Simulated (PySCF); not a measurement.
PySCF job for Ga2(mu-H)2(Cl)4 (Cl4Ga2H2), SMILES [GaH]([Cl])[Cl].[GaH]([Cl])[Cl] (of the two monomers; the molecule is their bridged dimer), neutral, multiplicity 1, M06-2X/def2-TZVP. The structure is a stationary point at r2SCAN-D4/def2-SVP. The isomer is the one that the SMILES or the coordinates give; other isomers of the formula were not compared.

```python
import numpy as np
from pyscf import gto, scf, dft, lo
from pyscf.data import radii
from pyscf.prop.polarizability import rks as pol

mol = gto.M(
    atom='''
    Ga   -0.00000000   -0.00000000    1.26682305
    Ga    0.00000000    0.00000000   -1.26682305
    H     1.20453579    0.00000000    0.00000000
    Cl    0.00000000    1.88073541    2.26340905
    Cl    0.00000000   -1.88073541    2.26340905
    H    -1.20453579   -0.00000000   -0.00000000
    Cl   -0.00000000    1.88073541   -2.26340905
    Cl   -0.00000000   -1.88073541   -2.26340905
    ''',
    basis='def2-TZVP',
    charge=0,
    spin=0,
    symmetry=True,
    max_memory=1600,
    verbose=4,
)
mf = dft.RKS(mol, xc='m06-2x').density_fit(auxbasis='def2-universal-jkfit')
mf.grids.level = 4
mf.conv_tol = 1e-10
mf.max_cycle = 100
mf.kernel()
mf.analyze()

# [left out here: the lines that compute and print the populations, bond orders and multipoles]
```

Log of the run:

```
PySCF version 2.14.0

[INPUT] verbose = 4
[INPUT] num. atoms = 8
[INPUT] num. electrons = 132
[INPUT] charge = 0
[INPUT] spin (= nelec alpha-beta = 2S) = 0
[INPUT] symmetry True subgroup None
[INPUT] Mole.unit = angstrom
[INPUT] Symbol           X                Y                Z      unit          X                Y                Z       unit  Magmom
[INPUT]  1 Ga     0.000000000000   0.000000000000   1.266823050000 AA    0.000000000000   0.000000000000   2.393948612786 Bohr   0.0
[INPUT]  2 Ga     0.000000000000   0.000000000000  -1.266823050000 AA    0.000000000000   0.000000000000  -2.393948612786 Bohr   0.0
[INPUT]  3 H      1.204535790000   0.000000000000   0.000000000000 AA    2.276242750337   0.000000000000   0.000000000000 Bohr   0.0
[INPUT]  4 Cl     0.000000000000   1.880735410000   2.263409050000 AA    0.000000000000   3.554074837672   4.277223212362 Bohr   0.0
[INPUT]  5 Cl     0.000000000000  -1.880735410000   2.263409050000 AA    0.000000000000  -3.554074837672   4.277223212362 Bohr   0.0
[INPUT]  6 H     -1.204535790000   0.000000000000   0.000000000000 AA   -2.276242750337   0.000000000000   0.000000000000 Bohr   0.0
[INPUT]  7 Cl     0.000000000000   1.880735410000  -2.263409050000 AA    0.000000000000   3.554074837672  -4.277223212362 Bohr   0.0
[INPUT]  8 Cl     0.000000000000  -1.880735410000  -2.263409050000 AA    0.000000000000  -3.554074837672  -4.277223212362 Bohr   0.0

nuclear repulsion = 1264.92364096703
point group symmetry = D2h
symmetry origin: [0. 0. 0.]
symmetry axis x: [1. 0. 0.]
symmetry axis y: [0. 1. 0.]
symmetry axis z: [0. 0. 1.]
num. orbitals of irrep Ag = 50
num. orbitals of irrep B1g = 18
num. orbitals of irrep B2g = 24
num. orbitals of irrep B3g = 36
num. orbitals of irrep Au = 17
num. orbitals of irrep B1u = 47
num. orbitals of irrep B2u = 37
num. orbitals of irrep B3u = 27
number of shells = 92
number of NR pGTOs = 468
number of NR cGTOs = 256
basis = def2-TZVP
ecp = {}


[settings echo left out]
init E= -5691.38316029173
HOMO (B3u) = -0.326396985534338  LUMO (B1u) = -0.0890333161684467  gap/eV = 6.45899
cycle= 1 E= -5691.78784709009  delta_E= -0.405  |g|= 0.863  |ddm|= 2.62
HOMO (B3g) = -0.37794351254443  LUMO (B1u) = -0.122481746373929  gap/eV = 6.95147
cycle= 2 E= -5691.74073915945  delta_E= 0.0471  |g|=  1.1  |ddm|= 1.35
HOMO (B3u) = -0.390020416228122  LUMO (B1u) = -0.0629057074944228  gap/eV = 8.90124
cycle= 3 E= -5691.92907256633  delta_E= -0.188  |g|= 0.0291  |ddm|= 0.711
HOMO (B3u) = -0.39004483529625  LUMO (B1u) = -0.0573164563555544  gap/eV = 9.05400
cycle= 4 E= -5691.92934643356  delta_E= -0.000274  |g|= 0.0102  |ddm|= 0.0468
HOMO (B3u) = -0.389312401880931  LUMO (B1u) = -0.0566554740996281  gap/eV = 9.05206
cycle= 5 E= -5691.92937472196  delta_E= -2.83e-05  |g|= 0.00414  |ddm|= 0.0136
HOMO (B3u) = -0.389597447684361  LUMO (B1u) = -0.0568415885566509  gap/eV = 9.05475
cycle= 6 E= -5691.92937720427  delta_E= -2.48e-06  |g|= 0.000618  |ddm|= 0.00327
HOMO (B3u) = -0.389625431279788  LUMO (B1u) = -0.0569072888171966  gap/eV = 9.05372
cycle= 7 E= -5691.92937729916  delta_E= -9.49e-08  |g|= 0.00029  |ddm|= 0.000768
HOMO (B3u) = -0.389609218806301  LUMO (B1u) = -0.0568737936086521  gap/eV = 9.05419
cycle= 8 E= -5691.92937731982  delta_E= -2.07e-08  |g|= 2.42e-05  |ddm|= 0.000263
HOMO (B3u) = -0.389610402970453  LUMO (B1u) = -0.0568742861174911  gap/eV = 9.05421
cycle= 9 E= -5691.92937732005  delta_E= -2.35e-10  |g|= 4.54e-06  |ddm|= 4.37e-05
HOMO (B3u) = -0.389610129090705  LUMO (B1u) = -0.0568740045656746  gap/eV = 9.05421
cycle= 10 E= -5691.92937732006  delta_E= -9.09e-12  |g|= 1.6e-06  |ddm|= 8.96e-06
HOMO (B3u) = -0.389610182082684  LUMO (B1u) = -0.0568740392894114  gap/eV = 9.05421
Extra cycle  E= -5691.92937732007  delta_E= -1.09e-11  |g|= 1.05e-06  |ddm|= 2.44e-06
converged SCF energy = -5691.92937732007
**** SCF Summaries ****
Total Energy =                       -5691.929377320069761
Nuclear Repulsion Energy =            1264.923640967028859
One-electron Energy =               -10435.625835807375552
Two-electron Energy =                 3478.772817520277385
Two-electron Coulomb Energy =         3743.000538561552275
DFT Exchange-Correlation Energy =     -264.227721041275117
HOMO-LUMO gap [eV] =                     9.054211624353590
Wave-function symmetry = Ag
occupancy for each irrep:     Ag  B1g  B2g  B3g   Au  B1u  B2u  B3u
                              15    3    5   10    3   14   10    6
**** MO energy ****
MO #1 (B1u #1), energy= -374.838326539757 occ= 2
MO #2 (Ag #1), energy= -374.838322212995 occ= 2
MO #3 (B1u #2), energy= -102.651135883656 occ= 2
MO #4 (B3g #1), energy= -102.651130112225 occ= 2
MO #5 (Ag #2), energy= -102.651129879556 occ= 2
MO #6 (B2u #1), energy= -102.651127078875 occ= 2
MO #7 (B1u #3), energy= -46.712056267349 occ= 2
MO #8 (Ag #3), energy= -46.7120334679545 occ= 2
MO #9 (B2g #1), energy= -41.4673668061758 occ= 2
MO #10 (B3u #1), energy= -41.4673657011376 occ= 2
MO #11 (B1u #4), energy= -41.4660687403104 occ= 2
[...]
pop of  1 Ga 3dxy         1.99979
pop of  1 Ga 3dyz         1.99913
pop of  1 Ga 3dz^2        1.99960
pop of  1 Ga 3dxz         1.99952
pop of  1 Ga 3dx2-y2      1.99891
pop of  1 Ga 4dxy         0.00332
pop of  1 Ga 4dyz         0.00256
pop of  1 Ga 4dz^2        0.00352
pop of  1 Ga 4dxz         0.00435
pop of  1 Ga 4dx2-y2      0.00229
pop of  1 Ga 5dxy         0.00303
pop of  1 Ga 5dyz         0.00112
pop of  1 Ga 5dz^2        0.00301
pop of  1 Ga 5dxz         0.00170
pop of  1 Ga 5dx2-y2      0.00058
pop of  1 Ga 6dxy         0.00023
pop of  1 Ga 6dyz         0.00171
pop of  1 Ga 6dz^2        0.00046
pop of  1 Ga 6dxz         0.00046
pop of  1 Ga 6dx2-y2      0.00067
pop of  1 Ga 4f-3         0.00102
pop of  1 Ga 4f-2         0.00055
pop of  1 Ga 4f-1         0.00133
pop of  1 Ga 4f+0         0.00127
pop of  1 Ga 4f+1         0.00047
pop of  1 Ga 4f+2         0.00168
pop of  1 Ga 4f+3         0.00095
pop of  2 H 1s            1.08039
pop of  2 H 2s            0.00359
pop of  2 H 3s            0.00198
pop of  2 H 2px           0.00347
pop of  2 H 2py           0.00012
pop of  2 H 2pz           0.00004
pop of  3 Cl 1s           1.99999
pop of  3 Cl 2s           1.99975
pop of  3 Cl 3s           1.83447
pop of  3 Cl 4s           0.00107
pop of  3 Cl 5s           0.00022
pop of  3 Cl 2px          1.99998
pop of  3 Cl 2py          1.99997
pop of  3 Cl 2pz          1.99998
pop of  3 Cl 3px          1.91533
pop of  3 Cl 3py          1.65924
pop of  3 Cl 3pz          1.85018
pop of  3 Cl 4px          0.00075
pop of  3 Cl 4py          0.00098
pop of  3 Cl 4pz          0.00153
pop of  3 Cl 5px          0.00005
pop of  3 Cl 5py          0.00019
pop of  3 Cl 5pz          0.00008
pop of  3 Cl 6px          0.00006
pop of  3 Cl 6py          0.00008
pop of  3 Cl 6pz          0.00011
pop of  3 Cl 3dxy         0.00251
pop of  3 Cl 3dyz         0.00560
pop of  3 Cl 3dz^2        0.00195
pop of  3 Cl 3dxz         0.00078
pop of  3 Cl 3dx2-y2      0.00466
pop of  3 Cl 4dxy         0.00016
pop of  3 Cl 4dyz         0.00024
pop of  3 Cl 4dz^2        0.00015
pop of  3 Cl 4dxz         0.00006
pop of  3 Cl 4dx2-y2      0.00020
pop of  3 Cl 4f-3         0.00019
pop of  3 Cl 4f-2         0.00011
pop of  3 Cl 4f-1         0.00018
pop of  3 Cl 4f+0         0.00012
pop of  3 Cl 4f+1         0.00000
pop of  3 Cl 4f+2         0.00031
pop of  3 Cl 4f+3         0.00013
pop of  4 Cl 1s           1.99999
pop of  4 Cl 2s           1.99975
pop of  4 Cl 3s           1.83447
pop of  4 Cl 4s           0.00107
pop of  4 Cl 5s           0.00022
pop of  4 Cl 2px          1.99998
pop of  4 Cl 2py          1.99997
pop of  4 Cl 2pz          1.99998
pop of  4 Cl 3px          1.91533
pop of  4 Cl 3py          1.65924
pop of  4 Cl 3pz          1.85018
pop of  4 Cl 4px          0.00075
pop of  4 Cl 4py          0.00098
pop of  4 Cl 4pz          0.00153
pop of  4 Cl 5px          0.00005
pop of  4 Cl 5py          0.00019
pop of  4 Cl 5pz          0.00008
pop of  4 Cl 6px          0.00006
pop of  4 Cl 6py          0.00008
pop of  4 Cl 6pz          0.00011
pop of  4 Cl 3dxy         0.00251
pop of  4 Cl 3dyz         0.00560
pop of  4 Cl 3dz^2        0.00195
pop of  4 Cl 3dxz         0.00078
pop of  4 Cl 3dx2-y2      0.00466
pop of  4 Cl 4dxy         0.00016
pop of  4 Cl 4dyz         0.00024
pop of  4 Cl 4dz^2        0.00015
pop of  4 Cl 4dxz         0.00006
pop of  4 Cl 4dx2-y2      0.00020
pop of  4 Cl 4f-3         0.00019
pop of  4 Cl 4f-2         0.00011
pop of  4 Cl 4f-1         0.00018
pop of  4 Cl 4f+0         0.00012
pop of  4 Cl 4f+1         0.00000
pop of  4 Cl 4f+2         0.00031
pop of  4 Cl 4f+3         0.00013
pop of  5 H 1s            1.08039
pop of  5 H 2s            0.00359
pop of  5 H 3s            0.00198
pop of  5 H 2px           0.00347
pop of  5 H 2py           0.00012
pop of  5 H 2pz           0.00004
pop of  6 Cl 1s           1.99999
pop of  6 Cl 2s           1.99975
pop of  6 Cl 3s           1.83447
pop of  6 Cl 4s           0.00107
pop of  6 Cl 5s           0.00022
pop of  6 Cl 2px          1.99998
pop of  6 Cl 2py          1.99997
pop of  6 Cl 2pz          1.99998
pop of  6 Cl 3px          1.91533
pop of  6 Cl 3py          1.65924
pop of  6 Cl 3pz          1.85018
pop of  6 Cl 4px          0.00075
pop of  6 Cl 4py          0.00098
pop of  6 Cl 4pz          0.00153
pop of  6 Cl 5px          0.00005
pop of  6 Cl 5py          0.00019
pop of  6 Cl 5pz          0.00008
pop of  6 Cl 6px          0.00006
pop of  6 Cl 6py          0.00008
pop of  6 Cl 6pz          0.00011
pop of  6 Cl 3dxy         0.00251
pop of  6 Cl 3dyz         0.00560
pop of  6 Cl 3dz^2        0.00195
pop of  6 Cl 3dxz         0.00078
pop of  6 Cl 3dx2-y2      0.00466
pop of  6 Cl 4dxy         0.00016
pop of  6 Cl 4dyz         0.00024
pop of  6 Cl 4dz^2        0.00015
pop of  6 Cl 4dxz         0.00006
pop of  6 Cl 4dx2-y2      0.00020
pop of  6 Cl 4f-3         0.00019
pop of  6 Cl 4f-2         0.00011
pop of  6 Cl 4f-1         0.00018
pop of  6 Cl 4f+0         0.00012
pop of  6 Cl 4f+1         0.00000
pop of  6 Cl 4f+2         0.00031
pop of  6 Cl 4f+3         0.00013
pop of  7 Cl 1s           1.99999
pop of  7 Cl 2s           1.99975
pop of  7 Cl 3s           1.83447
pop of  7 Cl 4s           0.00107
pop of  7 Cl 5s           0.00022
pop of  7 Cl 2px          1.99998
pop of  7 Cl 2py          1.99997
pop of  7 Cl 2pz          1.99998
pop of  7 Cl 3px          1.91533
pop of  7 Cl 3py          1.65924
pop of  7 Cl 3pz          1.85018
pop of  7 Cl 4px          0.00075
pop of  7 Cl 4py          0.00098
pop of  7 Cl 4pz          0.00153
pop of  7 Cl 5px          0.00005
pop of  7 Cl 5py          0.00019
pop of  7 Cl 5pz          0.00008
pop of  7 Cl 6px          0.00006
pop of  7 Cl 6py          0.00008
pop of  7 Cl 6pz          0.00011
pop of  7 Cl 3dxy         0.00251
pop of  7 Cl 3dyz         0.00560
pop of  7 Cl 3dz^2        0.00195
pop of  7 Cl 3dxz         0.00078
pop of  7 Cl 3dx2-y2      0.00466
pop of  7 Cl 4dxy         0.00016
pop of  7 Cl 4dyz         0.00024
pop of  7 Cl 4dz^2        0.00015
pop of  7 Cl 4dxz         0.00006
pop of  7 Cl 4dx2-y2      0.00020
pop of  7 Cl 4f-3         0.00019
pop of  7 Cl 4f-2         0.00011
pop of  7 Cl 4f-1         0.00018
pop of  7 Cl 4f+0         0.00012
pop of  7 Cl 4f+1         0.00000
pop of  7 Cl 4f+2         0.00031
pop of  7 Cl 4f+3         0.00013
 [note: PySCF takes these on meta-Lowdin orbitals]
 ** Mulliken atomic charges  **
charge of    0Ga =      0.65231
charge of    1Ga =      0.65231
charge of    2H =     -0.08960
charge of    3Cl =     -0.28135
charge of    4Cl =     -0.28135
charge of    5H =     -0.08960
charge of    6Cl =     -0.28135
charge of    7Cl =     -0.28135
Dipole moment(X, Y, Z, Debye): -0.00000, -0.00000, -0.00000
Mulliken charges [ 0.5481  0.5481 -0.0816 -0.2333 -0.2333 -0.0816 -0.2333 -0.2333] spin [0. 0. 0. 0. 0. 0. 0. 0.]
lowdin charges [-0.5052 -0.5052  0.0625  0.2213  0.2213  0.0625  0.2213  0.2213] spin [0. 0. 0. 0. 0. 0. 0. 0.]
meta_lowdin charges [ 0.6523  0.6523 -0.0896 -0.2814 -0.2814 -0.0896 -0.2814 -0.2814] spin [0. 0. 0. 0. 0. 0. 0. 0.]
IAO charges [ 0.762  0.762 -0.164 -0.299 -0.299 -0.164 -0.299 -0.299] spin [0. 0. 0. 0. 0. 0. 0. 0.]
bond order Ga1-Ga2: Mayer 0.369, Wiberg (Lowdin) 0.678
bond order Ga1-H3: Mayer 0.450, Wiberg (Lowdin) 0.491
bond order Ga2-H3: Mayer 0.450, Wiberg (Lowdin) 0.491
bond order Ga1-Cl4: Mayer 1.178, Wiberg (Lowdin) 1.842
bond order Ga1-Cl5: Mayer 1.178, Wiberg (Lowdin) 1.842
bond order Ga1-H6: Mayer 0.450, Wiberg (Lowdin) 0.491
bond order Ga2-H6: Mayer 0.450, Wiberg (Lowdin) 0.491
bond order Ga2-Cl7: Mayer 1.178, Wiberg (Lowdin) 1.842
bond order Ga2-Cl8: Mayer 1.178, Wiberg (Lowdin) 1.842
dipole / D [-0. -0.  0.] traceless quadrupole (Buckingham) / D A [[11.0408 -0.     -0.    ]
 [-0.     -5.6251  0.    ]
 [-0.      0.     -5.4157]]
ESP charges [ 0.3606  0.3606  0.0007 -0.1807 -0.1807  0.0007 -0.1807 -0.1807]
Isotropic polarizability 100.145171757
Polarizability anisotropy 44.9188813624
```

The calculation finished and met its thresholds.

Cost: about 4 core-minutes (a rough figure).
